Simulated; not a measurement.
Trial structure: BH2Cl, start shape: T-shaped, trans Cl/H.

```xyz
4

B     -0.2834     0.0000    -0.1750
Cl    -0.2834     0.0000     1.6584
H     -0.2834     0.0000    -1.3085
H      0.8502     0.0000    -0.1750
```
Charge 0, spin multiplicity 1.

**Question.** Does this structure survive relaxation with frozen-core CCSD(T)/def2-TZVP, restricted, and what comes out?

**Answer.** After 6 energy evaluations the energy has fallen by 53.7 kcal/mol and the intended bonds are there, in a shape that is trigonal planar. The end point (C2v): minimum.

Final geometry:
```xyz
4

B      0.0598     0.0000    -0.1437
Cl    -0.6095     0.0000     1.4651
H     -0.6940     0.0000    -1.0638
H      1.2437     0.0000    -0.2577
```

Bonds are judged by distance (1.2 times the sum of covalent radii, 1.32 for bridging hydrogen, 1.5 where pieces are held stiffly; atoms across a flat four-ring of two O, N, S or halogen bridges, and doubly bridged s-block atoms, are not joined).
